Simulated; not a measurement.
Results of a calculation; reference values are marked as such.
Species: Sg6+. Configuration: [Rn] 5f14.

Code: a radial shooting solver on a logarithmic mesh with Libxc functionals. Model: scalar-relativistic Kohn-Sham, exchange-only LDA, spin-polarised, spherical densities, finite nucleus; Fermi nuclear charge, rms radius 5.97 fm (estimated from 0.836 A^(1/3) + 0.57 fm).

Energy parts (Ry):
| part | energy |
|---|---|
| total | -80833.8733 |
| kinetic | 102386.2025 |
| electron-nucleus | -210870.0235 |
| Hartree | 28813.3134 |
| exchange | -1163.3657 |

Orbitals (lengths in bohr, moments of r in powers of bohr):
orbital,occ.,eigenvalue (Ry),<r^4>
1s,2,-12174.97,8.816e-08
2s,2,-2417.330,0.00001115
2p,6,-1886.336,0.00001217
3s,2,-640.8714,0.0003935
3p,6,-497.8969,0.0005385
3d,10,-400.3892,0.0004272
4s,2,-180.3201,0.007462
4p,6,-133.9222,0.01141
4d,10,-96.79092,0.01390
4f,14,-60.70611,0.01324
5s,2,-47.53139,0.1136
5p,6,-32.30743,0.2006
5d,10,-19.17326,0.3654
6s,2,-11.61598,2.291
6p,6,-7.80323,5.365
5f,14,-7.14653,1.282

The highest occupied level is 5f at -97.234 eV. The density falls to 0.001 e/bohr^3 at r = 2.79 bohr. Summed over all electrons, <r^2> = 37.11 bohr^2, which gives a Langevin (diamagnetic) susceptibility term of -29.4 x 10^-6 cm^3/mol.

Run time: the run behind this needed 3.7 s on one thread (processor not recorded).
